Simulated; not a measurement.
Charge is removed step by step from the 2s down level of Ru, starting from [He] 2s(up 1, down 1) 2p6 3s2 3p6 3d10 4s2 4p6 4d7 5s1. Code: a radial shooting solver on a logarithmic mesh with Libxc functionals. Model: scalar-relativistic Kohn-Sham, PBE, spin-polarised, spherical densities, finite nucleus; open shells are filled with parallel spins first (spin-orbit coupling, left out, can overturn this in heavy ions); Fermi nuclear charge, rms radius 4.4809 fm. At the starting occupation the eigenvalue is -3153.6 eV. Estimate the energy to remove one whole electron from this level, the eigenvalue at the end, and how far E(n) bends from a straight line.

Answer. Delta-SCF 3195.8 eV; final eigenvalue -3242.1 eV; the deviation from the straight line is -11.089 eV at 0.5 electron removed, the largest on the grid computed. Slater's transition state (half an electron removed) gives 3197.5 eV. Integrating minus the eigenvalue over the occupation (Janak's theorem) gives 3197.7 eV. In this scalar-relativistic scheme the density is built from large components alone, so the theorem holds only approximately. The mean slope of the eigenvalue, de/dn, is 88.6 eV per electron.

Timing: 9 timed runs behind this took 0.27 to 0.29 s of wall time each (median 0.29 s), on one thread (processor not recorded).
